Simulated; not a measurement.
Reading a saddle point

A first-order saddle point of CH$_{11}$NOSi$_{2}$, closed shell, PBE0-D4/def2-TZVP, with one imaginary mode of 1215i cm⁻¹:

Si1  (-0.795, 0.498, 0.350)
H2  (1.153, 0.759, -0.009)
O3  (-0.960, 1.088, -1.165)
Si4  (0.245, 1.706, -2.125)
H5  (-0.459, 1.326, 1.530)
H6  (-2.189, 0.020, 0.624)
H7  (0.972, -0.400, 0.179)
N8  (0.084, -1.136, 0.439)
C9  (0.099, -1.829, 1.726)
H10  (1.190, 0.653, -2.577)
H11  (0.972, 2.839, -1.503)
H12  (-0.481, 2.213, -3.321)
H13  (-0.162, -1.745, -0.336)
H14  (0.609, -1.198, 2.456)
H15  (0.639, -2.773, 1.651)
H16  (-0.916, -2.023, 2.081)
(Å)

Computed with an electronic-structure code (basis: def2-TZVPP and def2-QZVPP); correlated methods freeze the cores. Extrapolation: Hartree–Fock as exp(−7.88 √X), correlation as X^−2.97.

(1) Which contacts change along the imaginary mode, and what lies on either side? (Judge from chemistry; the calculation decides.)

(2) Which side is lower, and how far does the saddle lie above each? (Judge from chemistry; the value comes from the calculation.)

No T1 diagnostic of these runs exceeds 0.012.

Answers

(1) The calculation gives: The step is Si₂H₆O ([SiH3][O][SiH3]) + CH₅N ([CH3][NH2]) → CH₉NOSi₂ ([CH3][NH][SiH2][O][SiH3]) + H₂, with the molecules in contact on both sides. Shortening one way: Si1–N8, H2–H7; lengthening the same way: Si1–H2, H7–N8.
| pair | one side (Å) | saddle (Å) | other side (Å) |
| --- | --- | --- | --- |
| Si1–N8 | 2.38 | 1.86 | 1.70 |
| H2–H7 | 2.68 | 1.19 | 0.75 |
| Si1–H2 | 1.49 | 2.00 | 4.73 |
| H7–N8 | 1.01 | 1.18 | 4.52 |

(2) By the calculation: The side with Si1–N8, H2–H7 short is lower by 6.51 kcal/mol; the saddle lies 48.29 kcal/mol above it and 41.78 kcal/mol above the other (CCSD(T) at an estimated basis limit (MP2 extrapolated from triple and quadruple zeta, plus CCSD(T) − MP2 in triple zeta); electronic energies).

Labels in which every atom is bracketed show which atoms are joined, not bond orders.

For scale, one of the runs: CCSD(T)/def2-TZVPP, 331 basis functions, launched by `dft run in.yaml --threads 8 --pin off --events-out ev --progress --plain --max-ram 19148MiB`. Hardware: 8 CPU threads of an Intel Xeon, shared host. Wall time 6.3 min; peak host memory 14 GiB.
